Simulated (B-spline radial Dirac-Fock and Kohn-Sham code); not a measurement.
# Energy-loss ionisation edge N7 of Np

System: the Np atom, 1s2 2s2 2p6 3s2 3p6 3d10 4s2 4p6 4d10 4f14 5s2 5p6 5d10 5f4 6s2 6p6 6d1 7s2. These are calculated numbers from a radial B-spline solver; the model is the first Born approximation with generalised oscillator strengths from a Dirac-Hartree-Slater potential (longitudinal and transverse terms; continuum final states only, so no white lines or fine structure). The edge is taken at 403.0 eV (tabulated value).

The run's input, task.json:

```json
{"items": [{
  "Z": 93,
  "q": 0,
  "cfg": [[1, 0, 2], [2, 0, 2], [2, 1, 6], [3, 0, 2], [3, 1, 6], [3, 2, 10], [4, 0, 2], [4, 1, 6], [4, 2, 10], [4, 3, 14], [5, 0, 2], [5, 1, 6], [5, 2, 10], [5, 3, 4], [6, 0, 2], [6, 1, 6], [6, 2, 1], [7, 0, 2]],
  "A": 237,
  "rrms": 5.7436,
  "do": "eels",
  "beams": [[60, 5], [80, 5], [80, 10], [80, 20], [80, 50], [80, 100], [100, 5], [100, 10], [100, 20], [120, 50], [120, 100], [200, 50], [300, 20], [300, 50]],
  "edges": {"N7": 403.0}
}]}
```

Run with: `python xray2_run.py task.json out`

Partial cross sections σ(β, Δ) in barn, integrated over a window Δ above the edge and up to the collection semi-angle β, for parallel illumination:

```
E₀ (kV)  β (mrad)  Δ = 25 eV  Δ = 50 eV  Δ = 100 eV  Δ = 200 eV  Δ = 300 eV
     60         5       66.0        207        1300        4510        6650
     80         5       71.6        227        1450        5130        7650
     80        10        136        429        2750       10200       15600
     80        20        227        688        4180       15700       24700
     80        50        412       1140        5770       21200       33900
     80       100        503       1360        6300       22500       36200
    100         5       74.7        238        1530        5510        8310
    100        10        133        419        2700       10000       15600
    100        20        215        648        3900       14700       23200
    120        50        344        952        4710       17200       27700
    120       100        388       1050        4950       17800       28600
    200        50        275        761        3730       13600       21900
    300        20        181        521        2880       10800       17400
    300        50          ?          ?           ?           ?           ?
```

Question: Give the row for 300 kV and 50 mrad.

Answer: 235 b for 25 eV, 650 b for 50 eV, 3200 b for 100 eV, 11700 b for 200 eV, 18900 b for 300 eV.
